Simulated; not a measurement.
Reactions of `C[SiH]([AlH2])N[SiH3]`.

Isolated molecules relaxed with PBE0-D4/def2-TZVP; ΔE leaves out vibrations. CCSD(T)/CBS adds triple-zeta CCSD(T) − MP2 to the extrapolated MP2 energy (def2 sets, frozen cores). This one scheme is used for every species. Functionals use def2-TZVPP. B3LYP here is the variant with VWN-RPA as its local correlation; programs differ in this. For Ga, Ge outer-core shells are correlated without core-valence functions, which leaves a few kJ/mol of doubt a bond. Scalar relativity is left out up to krypton. One conformer a species, not always the lowest. Close contacts that the SMILES don't draw, and that count in the energies: H···Al 2.00 Å in `C[SiH]([AlH2])N[SiH3]`; Al···F 2.00 Å in `FC[S][AlH2]`.

```csv
reaction,B3LYP-D4 (kcal/mol),ωB97X-V (kcal/mol),ωB97M-V (kcal/mol),MP2/CBS(def2) (kcal/mol)
`C[SiH]([AlH2])N[SiH3]` + `FCSS` → `FC[S][AlH2]` + `C[SiH](S)N[SiH3]`,-49.1,-51.2,-52.9,-55.9
`C[SiH]([AlH2])N[SiH3]` + `CCN` → `C[SiH](C)[AlH2]` + `NCN[SiH3]`,21.6,21.6,22.5,23.4
`C[SiH]([AlH2])N[SiH3]` + `C[SiH2]N` → `C[SiH2][NH][AlH2]` + `C[SiH2]N[SiH3]`,-25.4,-24.6,-25.7,-27.3
`C[SiH]([AlH2])N[SiH3]` + `N=C[SiH3]` → `[AlH2]/[N]=C\[SiH3]` + `C[SiH2]N[SiH3]`,-20.7,-18.1,-19.4,-20.6
`C[SiH]([AlH2])N[SiH3]` + `C=C(F)F` → `C[SiH2]N[SiH3]` + `FC(F)=[CH][AlH2]`,-6.1,-6.0,-7.0,-8.0
`C[SiH]([AlH2])N[SiH3]` + `N[SiH3]` → `[AlH2][NH][SiH3]` + `C[SiH2]N[SiH3]`,-25.1,-24.4,-25.5,-27.1
`C[SiH]([AlH2])N[SiH3]` + `[OH][GaH2]` → `[SiH3][O][GaH2]` + `C[SiH](N)[AlH2]`,-7.0,-6.5,-5.6,-5.9
`C[SiH]([AlH2])N[SiH3]` + `[AlH2][CH2][GeH3]` → `[AlH2][CH]([AlH2])[GeH3]` + `C[SiH2]N[SiH3]`,-6.0,-6.1,-7.4,-9.5
`C[SiH]([AlH2])N[SiH3]` + `C[SiH2]NPS` → `C[SiH2]N[PH][AlH2]` + `C[SiH](S)N[SiH3]`,-15.6,-15.9,-16.1,-17.6
```

(1) Give the CCSD(T)/CBS values in the same order. (Estimate.)

Largest T1 diagnostic: 0.015, for `[AlH2]/[N]=C\[SiH3]`.

Answers

(1) The program gave: -52.7, 22.8, -25.4, -18.3, -5.8, -25.1, -6.1, -7.5, -16.2 kcal/mol.

Wall-clock times of runs on species here (5 to 15 atoms): PBE0-D4/def2-TZVPP single point (23 runs), 0.6 to 5.5 s each on 2 to 4 threads, plus one NVIDIA H100 GPU for 2 of the runs; PBE0-D4/def2-TZVP vibrational analysis (18 runs), 15 s to 4.6 min each on 2 to 4 threads. They ran on various AMD EPYC, Arm Neoverse and Intel Xeon processors (where recorded). Some hosts and some GPUs were shared with other jobs. The program was a development build.
